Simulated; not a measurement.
An input meant for HgH₂ (charge 0, singlet).

```yaml
crystal:
  periodic: [false, false, false]
  atoms:
    - {symbol: Hg, position_ang: [-0.000335, -0.000190, -0.000041]}
    - {symbol: H, position_ang: [-0.040646, -0.050376, 3.620848]}
    - {symbol: H, position_ang: [0.040981, 0.050566, -3.620807]}
basis:
  gaussian: {orbitals: def2-TZVP}
hamiltonian: {xc: {name: wB97}}
scf: {omitted_lower_state_checks: [starts]}
```

```sh
$ dft run in.yaml --threads 4 --pin off --events-out ev --progress --plain --max-ram 3916MiB
```

It prints (some lines left out):

```
Functional definition: wB97
478 factors; their error is unknown
148 factors; integrals over basis functions are off by at most 5.5e-5 eV
mean field evaluation 1: about -4200.3955 eV, gradient 3.3e0 eV
mean field evaluation 2: about -4200.5455 eV, gradient 1.9e0 eV
mean field evaluation 4: about -4200.6245 eV, gradient 2.8e-1 eV
mean field evaluation 8: about -4200.6240 eV, gradient 2.0e-2 eV
mean field evaluation 16: about -4200.6195 eV, gradient 1.5e-5 eV
mean field -4200.61950051 eV, -154.3699193616 hartree, gradient 1.5e-5 eV, S^2 0.000000; 0 other end points of the search recorded, 0 dependent functions left out
reference -4200.61948805 eV, -154.3699189037 hartree; 11, 11 occupied and 44, 44 virtual orbitals, 478 factors
Total energy: -4200.61948805 eV, -154.3699189037 hartree
Checks for a lower state left out: starts
```

**Question.** What is wrong with this run?

**Answer.** The geometry is stretched to more than twice its size. The run converged. The result belongs to that input, not to the species as meant.

Cost: the run behind this (3 atoms in its input) took 1.4 s of wall time on 4 threads of Intel Xeon at 2.5 GHz. The host was shared with other jobs. The program was a development build.
